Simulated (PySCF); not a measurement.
Someone meant to run PBE/def2-SVP (PySCF) on HMoO₃ (SMILES [O]=[Mo](=[O])[OH]), doublet, at a GFN2-xTB geometry (such geometries of metal compounds can be far from the true shape) (the multiplicity is a formal guess) (core potentials on Mo).

The PySCF input:
```python
from pyscf import gto, scf, dft

mol = gto.M(
    atom='''
Mo    0.020848   -0.024222    0.019200
O     1.540686   -0.424408   -0.438280
O    -0.521222   -0.760037    1.377170
O    -0.943582    1.096283   -0.869005
H    -1.482660    1.722600   -1.365476
''',
    basis='def2-svp',
    ecp={'Mo': 'def2-svp'},
    charge=0,
    spin=1,
    verbose=4,
    unit='Bohr',
)

mf = dft.UKS(mol)
mf.xc = 'pbe'
mf.kernel()
```

What the program printed (banner, timings and long lists left out):

```
cycle= 8 E= -282.149173639294  delta_E= -0.00585  |g|= 0.158  |ddm|= 0.122
cycle= 9 E= -282.150543602825  delta_E= -0.00137  |g|= 0.221  |ddm|= 2.37
cycle= 10 E= -282.157522174662  delta_E= -0.00698  |g|= 0.19  |ddm|= 0.267
cycle= 11 E= -282.160255717245  delta_E= -0.00273  |g|= 0.175  |ddm|= 0.0924
cycle= 12 E= -282.162550995595  delta_E= -0.0023  |g|= 0.161  |ddm|= 0.102
cycle= 13 E= -282.169217442376  delta_E= -0.00667  |g|= 0.11  |ddm|= 0.214
cycle= 14 E= -282.125703144018  delta_E= 0.0435  |g|= 0.274  |ddm|= 2.39
cycle= 15 E= -282.118923605581  delta_E= 0.00678  |g|= 0.299  |ddm|= 0.0803
cycle= 16 E= -282.137679684028  delta_E= -0.0188  |g|= 0.226  |ddm|= 0.257
cycle= 17 E= -282.13861312437  delta_E= -0.000933  |g|= 0.222  |ddm|= 0.0151
cycle= 18 E= -282.171382068795  delta_E= -0.0328  |g|= 0.0886  |ddm|= 2.34
cycle= 19 E= -282.129252896499  delta_E= 0.0421  |g|= 0.26  |ddm|= 2.37
cycle= 20 E= -282.168924402378  delta_E= -0.0397  |g|= 0.113  |ddm|= 2.37
cycle= 21 E= -282.164554607222  delta_E= 0.00437  |g|= 0.146  |ddm|= 0.16
cycle= 22 E= -282.171729423011  delta_E= -0.00717  |g|= 0.0848  |ddm|= 0.292
cycle= 23 E= -282.111533366166  delta_E= 0.0602  |g|= 0.323  |ddm|=  2.4
cycle= 24 E= -282.112041579946  delta_E= -0.000508  |g|= 0.321  |ddm|= 0.0065
cycle= 25 E= -282.110215618  delta_E= 0.00183  |g|= 0.327  |ddm|= 0.0202
cycle= 26 E= -282.115881065747  delta_E= -0.00567  |g|= 0.309  |ddm|= 0.062
cycle= 27 E= -282.117336793302  delta_E= -0.00146  |g|= 0.304  |ddm|= 0.0183
cycle= 28 E= -282.119805713396  delta_E= -0.00247  |g|= 0.296  |ddm|= 0.0328
cycle= 29 E= -282.169360101096  delta_E= -0.0496  |g|= 0.111  |ddm|= 2.38
cycle= 30 E= -282.167643057288  delta_E= 0.00172  |g|= 0.124  |ddm|= 0.17
cycle= 31 E= -282.162731672566  delta_E= 0.00491  |g|= 0.158  |ddm|= 0.152
cycle= 32 E= -282.132319497818  delta_E= 0.0304  |g|= 0.249  |ddm|= 2.37
cycle= 33 E= -282.131915052265  delta_E= 0.000404  |g|= 0.251  |ddm|= 0.0365
cycle= 34 E= -282.130730338143  delta_E= 0.00118  |g|= 0.255  |ddm|= 0.0265
cycle= 35 E= -282.130574711637  delta_E= 0.000156  |g|= 0.256  |ddm|= 0.0105
cycle= 36 E= -282.124629333392  delta_E= 0.00595  |g|= 0.278  |ddm|= 0.0848
cycle= 37 E= -282.125221157887  delta_E= -0.000592  |g|= 0.276  |ddm|= 0.0213
cycle= 38 E= -282.165566117566  delta_E= -0.0403  |g|= 0.14  |ddm|= 2.39
cycle= 39 E= -282.162013422449  delta_E= 0.00355  |g|= 0.162  |ddm|= 0.165
cycle= 40 E= -282.155068760822  delta_E= 0.00694  |g|=  0.2  |ddm|= 0.179
cycle= 41 E= -282.130554301972  delta_E= 0.0245  |g|= 0.255  |ddm|= 2.42
cycle= 42 E= -282.133833389837  delta_E= -0.00328  |g|= 0.242  |ddm|= 0.0764
cycle= 43 E= -282.126700711282  delta_E= 0.00713  |g|= 0.271  |ddm|=  0.1
cycle= 44 E= -282.123672310604  delta_E= 0.00303  |g|= 0.282  |ddm|= 0.0391
cycle= 45 E= -282.129301835363  delta_E= -0.00563  |g|= 0.261  |ddm|= 0.0747
cycle= 46 E= -282.132329220802  delta_E= -0.00303  |g|= 0.249  |ddm|= 0.0449
cycle= 47 E= -282.147172434747  delta_E= -0.0148  |g|= 0.233  |ddm|= 2.46
cycle= 48 E= -282.145434736735  delta_E= 0.00174  |g|= 0.24  |ddm|= 0.0503
cycle= 49 E= -282.144725007782  delta_E= 0.00071  |g|= 0.242  |ddm|= 0.0641
cycle= 50 E= -282.145808095269  delta_E= -0.00108  |g|= 0.239  |ddm|= 0.106
SCF not converged.
SCF energy = -282.145808095269 after 50 cycles  <S^2> = 1.7567521  2S+1 = 2.8331975
```

Question: Diagnose this run.

Answer: unit='Bohr' was typed over coordinates in ångström. The run doesn't converge: `SCF not converged.`. Mend: drop the unit.
```diff
     spin=1,
-    unit='Bohr',
 )
```
The mended run converges to -294.18102 Eh.
